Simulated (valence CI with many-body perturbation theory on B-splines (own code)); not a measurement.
## Level structure of Rf22+

Computed by configuration interaction combined with many-body perturbation theory (CI+MBPT): four valence electrons over a frozen Dirac-Fock core [Xe] 4f14 5d10, radial functions for each j: 7 s, 7 p, 7 d, 7 f, 4 g, 2 h, with the one-electron correlation potential Σ1, the two-electron term Σ2, the three-electron term Σ3, Breit, model QED; selected CI, second order for the rest, scaled by the run's own slope (own B-spline code, finite nucleus).

No measured levels were compared; by estimate terms of the open shell hold to a few per cent of their energy, and close levels can change places; configurations with another count of f electrons can be misplaced by thousands of cm⁻¹. The start configuration was taken from a lighter ion of the sequence.

Levels 136 to 180 of 209, with energies above the lowest level, (5f5/2^2 6s^2) J=4. "Leading %" is the weight of the configuration and term that name the level; weights of strongly mixed levels are sums over their largest components and can fall short. In the jj column 3d3/2^4 stands for four electrons in 3d with j = 3/2. Lifetimes count E1, E2, E3, M1 and M2 decay at the calculated energies, and are blank where another channel may lead or the interval is too uncertain; long ones can be off by a factor of two.

| No. | Configuration | Term | J | E (cm⁻¹) | Leading % | g | Lifetime | Second component | Leading jj |
| --- | --- | --- | --- | --- | --- | --- | --- | --- | --- |
| 136 | 5f⁴ | ³L | 8 | 305160 | 65 | 1.012 | 644 ns | 31 % 5f⁴ ¹L | 5f5/2^2 5f7/2^2 (95 %) |
| 137 | 5f⁴ | ³F | 4 | 305540 | 49 | 1.185 | 297 ns | 14 % 5f⁴ ¹G | 5f5/2^2 5f7/2^2 (87 %) |
| 138 | 5f⁴ | ⁵D | 2 | 306320 | 39 | 1.177 | 283 ns | 21 % 5f⁴ ¹D | 5f5/2^2 5f7/2^2 (67 %) |
| 139 | 5f⁴ | ³P | 0 | 306630 | 90 |  | 351 ns | 9 % 5f⁴ ⁵D | 5f5/2^2 5f7/2^2 (97 %) |
| 140 | 5f⁴ | ³H | 5 | 306720 | 51 | 1.069 | 435 ns | 19 % 5f⁴ ⁵G | 5f5/2^2 5f7/2^2 (78 %) |
| 141 | 5f⁴ | ³F | 2 | 308370 | 36 | 0.892 | 99.0 ns | 20 % 5f⁴ ³D | 5f5/2^2 5f7/2^2 (83 %) |
| 142 | 5f²6s6p | ³D° | 1 | 309160 | 45 | 0.413 | 202 ps | 40 % 5f²6s6p ⁵F° | 5f5/2^2 6s 6p1/2 (87 %) |
| 143 | 5f⁴ | ³I | 6 | 309360 | 57 | 1.047 | 343 ns | 29 % 5f⁴ ³H | 5f5/2^2 5f7/2^2 (92 %) |
| 144 | 5f²6s6p | ³D° | 2 | 310140 | 28 | 1.077 | 246 ps | 18 % 5f²6s6p ⁵F° | 5f5/2^2 6s 6p1/2 (88 %) |
| 145 | 5f²6s6p | ⁵H° | 5 | 312230 | 23 | 1.066 | 1.15 ns | 17 % 5f²6s6p ³G° | 5f5/2 5f7/2 6s 6p1/2 (90 %) |
| 146 | 5f⁴ | ³I | 7 | 313920 | 49 | 1.062 | 552 ns | 29 % 5f⁴ ¹K | 5f5/2^2 5f7/2^2 (90 %) |
| 147 | 5f⁴ | ³F | 3 | 314990 | 36 | 1.139 | 171 ns | 32 % 5f⁴ ³D | 5f5/2^2 5f7/2^2 (68 %) |
| 148 | 5f²6s6p | ³G° | 4 | 315800 | 25 | 1.098 | 1.41 ns | 14 % 5f²6s6p ⁵G° | 5f5/2 5f7/2 6s 6p1/2 (97 %) |
| 149 | 5f⁴ | ³H | 6 | 316620 | 44 | 1.064 | 308 ns | 28 % 5f⁴ ¹I | 5f5/2^2 5f7/2^2 (65 %) |
| 150 | 5f²6s6p | ⁵F° | 3 | 318700 | 23 | 1.173 | 623 ps | 17 % 5f²6s6p ⁵D° | 5f5/2 5f7/2 6s 6p1/2 (81 %) |
| 151 | 5f⁴ | ³H | 4 | 318770 | 28 | 1.063 | 120 ns | 21 % 5f⁴ ³G | 5f5/2^2 5f7/2^2 (70 %) |
| 152 | 5f⁴ | ³M | 10 | 319410 | 62 | 1.060 | 8.67 μs | 38 % 5f⁴ ¹N | 5f5/2^2 5f7/2^2 (88 %) |
| 153 | 5f⁴ | ³H | 4 | 320580 | 46 | 1.010 | 127 ns | 14 % 5f⁴ ³F | 5f5/2^2 5f7/2^2 (72 %) |
| 154 | 5f⁴ | ³K | 7 | 320980 | 61 | 1.030 | 544 ns | 22 % 5f⁴ ⁵I | 5f5/2 5f7/2^3 (85 %) |
| 155 | 5f²6s6p | ⁵D° | 0 | 321030 | 60 |  | 15.0 ns | 35 % 5f²6s6p ³P° | 5f5/2^2 6s 6p1/2 (89 %) |
| 156 | 5f⁴ | ³K | 6 | 321420 | 40 | 1.079 | 144 ns | 39 % 5f⁴ ⁵G | 5f5/2^2 5f7/2^2 (74 %) |
| 157 | 5f²6s6p | ⁵I° | 6 | 324780 | 37 | 1.097 | 366 ps | 24 % 5f²6s6p ⁵H° | 5f5/2 5f7/2 6s 6p1/2 (89 %) |
| 158 | 5f⁴ | ³H | 5 | 324800 | 50 | 1.080 | 134 ns | 18 % 5f⁴ ³G | 5f5/2^2 5f7/2^2 (74 %) |
| 159 | 5f⁴ | ⁵I | 8 | 325050 | 38 | 1.079 | 1.57 μs | 27 % 5f⁴ ³M | 5f5/2 5f7/2^3 (74 %) |
| 160 | 5f⁴ | ³F | 3 | 325480 | 41 | 1.008 | 129 ns | 34 % 5f⁴ ³G | 5f5/2^2 5f7/2^2 (76 %) |
| 161 | 5f⁴ | ³G | 4 | 325550 | 51 | 1.062 | 138 ns | 16 % 5f⁴ ³H | 5f5/2^2 5f7/2^2 (66 %) |
| 162 | 5f⁴ | ³I | 5 | 326190 | 36 | 1.009 | 78.7 ns | 25 % 5f⁴ ¹H | 5f5/2^2 5f7/2^2 (56 %) |
| 163 | 5f⁴ | ³F | 2 | 329590 | 43 | 0.994 | 86.3 ns | 24 % 5f⁴ ¹D | 5f5/2^2 5f7/2^2 (71 %) |
| 164 | 5f⁴ | ³G | 3 | 329700 | 31 | 1.099 | 91.5 ns | 29 % 5f⁴ ⁵D | 5f5/2^2 5f7/2^2 (63 %) |
| 165 | 5f²6s6p | ³D° | 2 | 331630 | 24 | 1.211 | 740 ps | 14 % 5f²6s6p ⁵D° | 5f5/2 5f7/2 6s 6p1/2 (89 %) |
| 166 | 5f⁴ | ¹L | 8 | 333640 | 52 | 1.057 | 90.1 ns | 46 % 5f⁴ ³K | 5f5/2^2 5f7/2^2 (95 %) |
| 167 | 5f⁴ | ⁵D | 0 | 333930 | 46 |  | 215 ns | 32 % 5f⁴ ³P | 5f5/2^2 5f7/2^2 (82 %) |
| 168 | 5f²6s6p | ³I° | 5 | 335930 | 31 | 1.017 | 181 ps | 18 % 5f²6s6p ⁵G° | 5f5/2 5f7/2 6s 6p1/2 (94 %) |
| 169 | 5f⁴ | ³K | 7 | 336160 | 64 | 1.056 | 109 ns | 33 % 5f⁴ ³I | 5f5/2^2 5f7/2^2 (95 %) |
| 170 | 5f⁴ | ³F | 3 | 337180 | 52 | 1.141 | 153 ns | 28 % 5f⁴ ³D | 5f5/2 5f7/2^3 (68 %) |
| 171 | 5f⁴ | ³D | 1 | 337280 | 53 | 0.785 | 187 ns | 34 % 5f⁴ ³P | 5f5/2 5f7/2^3 (95 %) |
| 172 | 5f²6s6p | ³G° | 4 | 337380 | 21 | 1.018 | 236 ps | 17 % 5f²6s6p ⁵G° | 5f5/2 5f7/2 6s 6p1/2 (92 %) |
| 173 | 5f²6s6p | ⁵D° | 1 | 337710 | 70 | 1.422 | 475 ps | 15 % 5f²6s6p ³P° | 5f5/2 5f7/2 6s 6p1/2 (57 %) |
| 174 | 5f⁴ | ³P | 2 | 337990 | 37 | 1.208 | 173 ns | 34 % 5f⁴ ³F | 5f5/2 5f7/2^3 (83 %) |
| 175 | 5f⁴ | ³G | 4 | 338100 | 55 | 1.022 | 194 ns | 18 % 5f⁴ ³H | 5f5/2 5f7/2^3 (59 %) |
| 176 | 5f⁴ | ³L | 9 | 338720 | 70 | 1.079 | 1.93 μs | 30 % 5f⁴ ³M | 5f5/2 5f7/2^3 (99 %) |
| 177 | 5f⁴ | ³H | 6 | 338960 | 49 | 1.092 | 208 ns | 22 % 5f⁴ ³I | 5f5/2 5f7/2^3 (59 %) |
| 178 | 5f²6s6p | ³H° | 6 | 339430 | 32 | 1.139 | 544 ps | 27 % 5f²6s6p ⁵G° | 5f5/2 5f7/2 6s 6p1/2 (78 %) |
| 179 | 5f⁴ | ³H | 5 | 339850 | 45 | 1.080 | 69.6 ns | 39 % 5f⁴ ³G | 5f5/2^2 5f7/2^2 (58 %) |
| 180 | 5f²6s6p | ³G° | 5 | 340090 | 29 | 1.136 | 226 ps | 13 % 5f²6s6p ⁵G° | 5f5/2 5f7/2 6s 6p1/2 (96 %) |

Where two levels of one J and parity lie close, their mixing, g and order are uncertain.

Timing: the run behind this took 6.7 min on one thread of Intel Xeon at 2.3 GHz. The host was shared with other jobs.
